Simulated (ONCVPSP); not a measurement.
# PBEsol ONCV dataset for Bi, non-relativistic all-electron reference.

```
Element                 : Bi
Generator               : ONCVPSP 4.0.1
Type                    : optimised norm-conserving Vanderbilt (ONCV)
Functional              : PBEsol
Relativity              : non-relativistic
Frozen core             : [Xe] 4f14
Valence charge          : 15
Reference configuration : 5d10 6s2 6p3
Partial waves           : 6s: rc 1.65 bohr, ncon 5, nbas 9, qcut 3.2 1/bohr, 2 projectors, debl 2.1 Ha; 6p: rc 2.30 bohr, ncon 4, nbas 7, qcut 4.2 1/bohr, 2 projectors, debl 3.6 Ha; 5d: rc 1.30 bohr, ncon 5, nbas 8, qcut 8.8 1/bohr, 1 projector
Local potential         : polynomial inside 1.10 bohr (lpopt 5, dvloc0 1 Ha)
Core correction         : Teter function, fcfact 3.5, rcfact 1.05
```

**Question.** Does this generation succeed?

**Answer.** No. ONCVPSP 4.0.1 stopped with "optimize: ERROR ps0norm > uunorm, code will stop": the continuity conditions at rc already need more norm inside rc than the all-electron wave has, so norm conservation cannot be met. It happened in the s channel.

Timing: the ONCVPSP run behind this lasted 0.28 s of wall time on one thread (processor not recorded).
